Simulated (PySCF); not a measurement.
C₃H₈N, charge +1, singlet, geometry from GFN2-xTB of the parent state (a state made from the parent by changing its charge).

Input for PySCF:
```python
from pyscf import gto, scf, dft

mol = gto.M(
    atom='''
C     1.83837788    0.50768624    0.14523692
N     0.47015236    0.43049383    0.36749993
C    -0.35118331   -0.32436927   -0.54864423
C    -1.73716938   -0.54538228    0.04424207
H     2.31059317   -0.39053467   -0.20746643
H     2.38702468    1.14489471    0.81266347
H     0.05420302    1.31043497    0.64595892
H    -0.44485095    0.17886649   -1.52564641
H     0.14296480   -1.28515797   -0.71687676
H    -1.65803034   -1.04878092    1.00444777
H    -2.33823590   -1.15637235   -0.62364002
H    -2.24488629    0.40558487    0.19305125
''',
    basis='cc-pvdz',
    charge=1,
    verbose=4,
)

mf = dft.RKS(mol)
mf.xc = 'r2scan'
mf = mf.density_fit(auxbasis='def2-universal-jkfit')
mf.kernel()
```

Task: What does this run give for the nuclear repulsion energy, Mulliken (on the basis functions themselves) charges in atom order, number of basis functions, HOMO-LUMO gap?

Result: 
The nuclear repulsion energy is 126.2372 Eh and the Mulliken (on the basis functions themselves) charges in atom order is C1 0.20, N2 -0.06, C3 -0.04, C4 -0.08, H5 0.16, H6 0.15, H7 0.18, H8 0.13, H9 0.10, H10 0.08, H11 0.10, H12 0.07. The number of basis functions comes out as 96 and the HOMO-LUMO gap comes out as 3.65 eV.

Task: Roughly what does it cost on one core?

Result: very roughly 20 core-seconds.
